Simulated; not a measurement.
## What each rung costs, and what it gives

Saddle point of C$_{2}$H$_{6}$BClO, singlet (C₂H₆BClO ([CH3][O][B]([CH3])[Cl]) → C₂H₅BO ([CH3][B]1[CH2][O]1) + HCl; bonds formed: B1–C4, Cl2–H5; bonds broken: B1–Cl2, C4–H5), PBE0-D4/def2-TZVP structure:

```xyz
11
angstrom
B -0.3437 -0.0274 -0.0645
Cl 0.6764 -0.0327 -2.1772
O -1.2493 0.9540 0.0803
C 0.0954 1.4904 0.2493
H 0.8240 0.6774 -0.8564
C -0.1813 -1.4953 0.3929
H 0.2936 2.3087 -0.4399
H 0.3593 1.7086 1.2818
H -0.8677 -2.1392 -0.1619
H 0.8300 -1.8704 0.2417
H -0.4367 -1.5740 1.4539
```

Barriers are electronic and count from the start structure reached by relaxing down the imaginary mode.

Basis: as named in each row; cores frozen in the correlated methods. B3LYP uses VWN-RPA correlation. Extrapolation: Hartree–Fock as exp(−7.88 √X), correlation as X^−2.97.

Times are rough, for one single point on 4 threads of a shared host (Intel Xeon).

The estimate by CCSD(T) at an estimated basis limit (MP2 extrapolated from triple and quadruple zeta, plus CCSD(T) − MP2 in triple zeta) is 313.4 kJ/mol.

```csv
method,basis,time (s),barrier (kJ/mol),method less estimate
HF,STO-3G,under 1,513.0,199.6
PBE-D4,STO-3G,under 1,349.9,36.5
SPW92,def2-SVP,1,256.6,-56.7
B3LYP-D4,6-31G,2,354.7,41.3
PBE-D4,def2-SVP,2,267.1,-46.3
PBE0-D4,def2-SVP,2,294.2,-19.2
SPW92,def2-TZVPP,4,255.2,-58.1
PBE-D4,def2-TZVPP,5,266.0,-47.4
BLYP-D4,def2-TZVPP,5,288.4,-24.9
PBE0-D4,def2-TZVPP,6,291.2,-22.2
wB97M-V,def2-SVP,6,308.3,-5.1
BHLYP-D4,def2-TZVPP,6,339.1,25.7
B3LYP-D4,def2-TZVPP,7,307.8,-5.6
r2SCAN-D4,def2-TZVPP,8,285.6,-27.8
CAM-B3LYP-D4,def2-TZVPP,8,319.4,6.0
CCSD(T),def2-SVP,9,327.0,13.6
r2SCAN0-D4,def2-TZVPP,10,303.0,-10.4
RPA on PBE,def2-TZVPP,11,310.5,-2.9
PBE-QIDH,def2-TZVPP,12,309.1,-4.3
B2PLYP,def2-TZVPP,13,312.9,-0.4
wB97X-V,def2-TZVPP,14,313.3,-0.1
wB97M-V,def2-TZVPP,14,307.2,-6.2
B97M-V,def2-TZVPP,15,301.4,-12.0
MP2,def2-QZVPP,49,305.7,-7.7
CCSD(T),def2-TZVPP,190,314.8,1.5
```

All methods are single points on the PBE0-D4 structures.

No T1 diagnostic of these runs exceeds 0.014.

Labels in which every atom is bracketed show which atoms are joined, not bond orders.
